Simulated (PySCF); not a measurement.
**Heavy-atom effects in [OsCp(CO)3]+ (SMILES [O+]#[C-]->[Os+2]1234(<-[C-]#[O+])(<-[C-]#[O+])<-[cH]5[cH]->1[cH]->2[cH-]->3[cH]->45)**

Bonds: Os1-C2, Os1-C3, Os1-C4, Os1-C5, Os1-C6, Os1-C12, Os1-C14, Os1-C16, C2-C3, C2-C6, C3-C4, C4-C5, C5-C6, C12-O13, C14-O15, C16-O17. C2 carries H7; C3 carries H8; C4 carries H9; C5 carries H10; C6 carries H11.

Total charge +1.

Calculated values (PySCF integrals, density fitting): GIAO shieldings, PBE0/pcSseg-1 (x2c-TZVPall-2c with s functions decontracted on Os), no solvent, Gaussian nuclear model, PBE0-D3(BJ)/def2-SVP geometry.

Equivalent atoms are averaged.

Isotropic shieldings, SFX2C-1e:
```tsv
atoms	σ (ppm)
Os1	4317
O13/O15/O17	-93.2
C2/C3/C4/C5/C6	90.4
C12/C14/C16	-24.1
H7/H8/H9/H10/H11	25.44
```

**Question.** What does spin–orbit coupling add to each value?

**Answer.** 
| atoms | place against the nearest atom past Zn | spin change | σ, full (ppm) |
| --- | --- | --- | --- |
| Os1 | itself | +3961 | 8278 |
| O13/O15/O17 | 2 bonds away | -0.1 | -93.2 |
| C2/C3/C4/C5/C6 | bonded | +1.3 | 91.7 |
| C12/C14/C16 | bonded | +33.3 | 9.2 |
| H7/H8/H9/H10/H11 | 2 bonds away | -0.37 | 25.08 |

Spin change: spin–orbit X2C less spin-free X2C; at a heavy nucleus it also holds the spin-dependent field terms, which shield all compounds of the element alike (a few ppm at F already). Among H and C the largest spin change is at C12/C14/C16 (bonded): shielded by 33.3 ppm, so its chemical shift falls against a spin-free estimate.

**Question.** How much does spin–orbit coupling lower the total energy, and what happens to the HOMO–LUMO gap?

**Answer.** With screened-nuclear spin–orbit coupling the energy falls by 389.8 eV, nearly all of it in the cores of the heavy atoms; the gap goes from 6.88 to 6.63 eV.

Timing: of two timed runs behind this (inputs of 17 atoms), the shorter took 3.7 min of wall time and the longer 16 min, on one thread of AMD EPYC 7R13. The hosts were shared, so the times are rough.
